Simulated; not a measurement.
Program: an electronic-structure code. Geometries: PBE0-D4/def2-TZVP. ΔE: electronic, gas phase. CBS: MP2 limit from def2 TZ/QZ plus the TZ coupled-cluster correction, frozen cores. This one scheme is used for every species. Functionals use def2-TZVPP. Each species was taken in one conformer, which may not be the lowest.

Reaction (substitution at a C–Si bond): `C=C(C)[SiH2]F` + H–F → `C=C(C)F` + `F[SiH3]`

`C=C(C)[SiH2]F`:

Cartesian coordinates in Å:
```
C -1.075 -1.067 -0.490
C -0.206 -0.211 0.044
C -0.005 -0.083 1.525
Si 0.805 0.873 -1.074
F 0.422 0.565 -2.598
H -1.212 -1.151 -1.563
H -1.685 -1.719 0.132
H 1.032 -0.298 1.806
H -0.218 0.934 1.868
H -0.653 -0.769 2.075
H 0.535 2.312 -0.818
H 2.259 0.613 -0.908
```

H–F:

```xyz
2

F     0.121    0.418   -0.149
H    -0.121   -0.418    0.149
```

`C=C(C)F`:

Z-matrix (Å, degrees):
```
C
C 1 1.480
H 1 1.093 2 110.3
H 1 1.093 2 110.3 3 118.5
H 1 1.089 2 110.7 3 -120.7
F 2 1.347 1 111.9 3 -59.2
C 2 1.321 1 128.8 3 120.8
H 7 1.082 2 120.9 1 180.0
H 7 1.080 2 120.0 1 -0.0
```

`F[SiH3]`:

Z-matrix (Å, degrees):
```
Si
F 1 1.600
H 1 1.482 2 108.3
H 1 1.482 2 108.3 3 -120.0
H 1 1.482 2 108.3 3 120.0
```

Problem. Is it downhill or uphill in electronic energy at CCSD(T)/CBS, and by how much? (Best estimate.)

Solution. Computed: Uphill: ΔE = +67.5 kJ/mol.

Problem. What do these levels give: PBE0-D4, ωB97M-V, PBE, SCS-MP2/def2-TZVPP, CCSD/def2-TZVPP, HF/CBS(def2)? (Best estimate.)

Solution. The program gave: PBE0-D4 56.9, ωB97M-V 53.1, PBE 45.6, SCS-MP2/def2-TZVPP 62.2, CCSD/def2-TZVPP 59.5, HF/CBS(def2) 36.9 kJ/mol.

Largest T1 diagnostic among the species: 0.011.

The D4 term adds +11.6 kJ/mol with B3LYP and +6.4 kJ/mol with PBE0; it sums over pairs of atoms, weighted by their polarisabilities, and B3LYP, whose exchange is more repulsive, gets the larger term. In def2-TZVPP, CCSD(T) changes the Hartree–Fock value by +24.9 kJ/mol (the triples alone add +2.5 kJ/mol) and MP2 changes it by +35.2 kJ/mol. From PBE to PBE0 (25 % exact exchange), in def2-TZVPP and without D4, ΔE moves by +4.9 kJ/mol.

B3LYP here is the variant with VWN-RPA as its local correlation; programs differ in this.

Wall-clock times of runs on species here (2 to 12 atoms): PBE0-D4/def2-TZVPP single point (4 runs), 0.15 to 2.2 s each; B97M-V/def2-TZVPP single point (3 runs), 0.45 to 4.1 s each; wB97M-V/def2-TZVPP single point (4 runs), 0.55 to 9 s each; PBE0-D4/def2-TZVP relaxation (4 runs), 0.76 to 22 s each; PBE0-D4/def2-TZVP vibrational analysis (3 runs), 1.2 to 53 s each; CCSD(T)/def2-TZVPP single point (4 runs), 0.25 s to 2.1 min each. They ran on 2 to 4 threads of Arm Neoverse V1 or Arm Neoverse V2 (where recorded). Some hosts were shared with other jobs. The program was a development build.
